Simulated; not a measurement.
Results of a calculation; reference values are marked as such.
Ac XXXIV, 56 electrons, occupied as [Kr] 4d10 4f10.

Level of theory: scalar-relativistic Kohn-Sham, SCAN, spin-polarised, spherical densities, finite nucleus; open shells are filled with parallel spins first (spin-orbit coupling, left out, can overturn this in heavy ions); meta-GGA in the generalised Kohn-Sham scheme; Fermi nuclear charge, rms radius 5.6697 fm (a radial shooting solver on a logarithmic mesh with Libxc functionals).

Energy parts (eV):
total: -684244.35
kinetic: 795565.79
electron-nucleus: -1660996.75
Hartree: 192161.50
exchange-correlation: -10974.89

Orbitals (lengths in bohr, moments of r in powers of bohr; r(max) is where P^2 peaks):
[
 {"orbital": "1s up", "occ.": "1", "eigenvalue (eV)": "-108216.8", "r(max)": "0.008615", "<r^4>": "2.335e-07"},
 {"orbital": "1s down", "occ.": "1", "eigenvalue (eV)": "-108216.8", "r(max)": "0.008615", "<r^4>": "2.335e-07"},
 {"orbital": "2s up", "occ.": "1", "eigenvalue (eV)": "-20905.10", "r(max)": "0.05075", "<r^4>": "0.00003241"},
 {"orbital": "2s down", "occ.": "1", "eigenvalue (eV)": "-20904.72", "r(max)": "0.05075", "<r^4>": "0.00003241"},
 {"orbital": "2p up", "occ.": "3", "eigenvalue (eV)": "-17735.77", "r(max)": "0.04301", "<r^4>": "0.00002861"},
 {"orbital": "2p down", "occ.": "3", "eigenvalue (eV)": "-17735.44", "r(max)": "0.04301", "<r^4>": "0.00002860"},
 {"orbital": "3s up", "occ.": "1", "eigenvalue (eV)": "-6033.082", "r(max)": "0.1432", "<r^4>": "0.001135"},
 {"orbital": "3s down", "occ.": "1", "eigenvalue (eV)": "-6027.931", "r(max)": "0.1432", "<r^4>": "0.001132"},
 {"orbital": "3p up", "occ.": "3", "eigenvalue (eV)": "-5140.224", "r(max)": "0.1451", "<r^4>": "0.001320"},
 {"orbital": "3p down", "occ.": "3", "eigenvalue (eV)": "-5134.432", "r(max)": "0.1451", "<r^4>": "0.001316"},
 {"orbital": "3d up", "occ.": "5", "eigenvalue (eV)": "-4325.282", "r(max)": "0.1187", "<r^4>": "0.001014"},
 {"orbital": "3d down", "occ.": "5", "eigenvalue (eV)": "-4320.348", "r(max)": "0.1186", "<r^4>": "0.001010"},
 {"orbital": "4s up", "occ.": "1", "eigenvalue (eV)": "-2258.366", "r(max)": "0.3168", "<r^4>": "0.02127"},
 {"orbital": "4s down", "occ.": "1", "eigenvalue (eV)": "-2248.817", "r(max)": "0.3169", "<r^4>": "0.02138"},
 {"orbital": "4p up", "occ.": "3", "eigenvalue (eV)": "-1955.706", "r(max)": "0.3351", "<r^4>": "0.02772"},
 {"orbital": "4p down", "occ.": "3", "eigenvalue (eV)": "-1946.698", "r(max)": "0.3353", "<r^4>": "0.02789"},
 {"orbital": "4d up", "occ.": "5", "eigenvalue (eV)": "-1639.752", "r(max)": "0.3357", "<r^4>": "0.03226"},
 {"orbital": "4d down", "occ.": "5", "eigenvalue (eV)": "-1630.627", "r(max)": "0.3360", "<r^4>": "0.03253"},
 {"orbital": "4f up", "occ.": "7", "eigenvalue (eV)": "-1310.887", "r(max)": "0.2874", "<r^4>": "0.03036"},
 {"orbital": "4f down", "occ.": "3", "eigenvalue (eV)": "-1300.395", "r(max)": "0.2878", "<r^4>": "0.03086"}
]

The highest occupied level is 4f down at -1300.4 eV. The density falls to 0.001 e/bohr^3 at r = 1.10 bohr. Summed over all electrons, <r^2> = 4.416 bohr^2, which gives a Langevin (diamagnetic) susceptibility term of -3.5 x 10^-6 cm^3/mol. Spin moment in Bohr magnetons: 4. The spin density at the nucleus is -72.0 e/bohr^3 (1s 0.0, 2s -18.8, 3s -142.6, 4s 89.5). The electron density at the nucleus is 5.299e+06 e/bohr^3 (large components only). For comparison, the ionisation energy in NIST's Atomic Spectra Database is 1310 eV (theoretical). In exact Kohn-Sham theory the highest level is minus the ionisation energy, but local and semilocal functionals leave it too shallow, through self-interaction and a potential that decays too fast; potentials with the right tail come closer.

Timing: the run behind this took 0.17 s of wall time on one thread (processor not recorded).
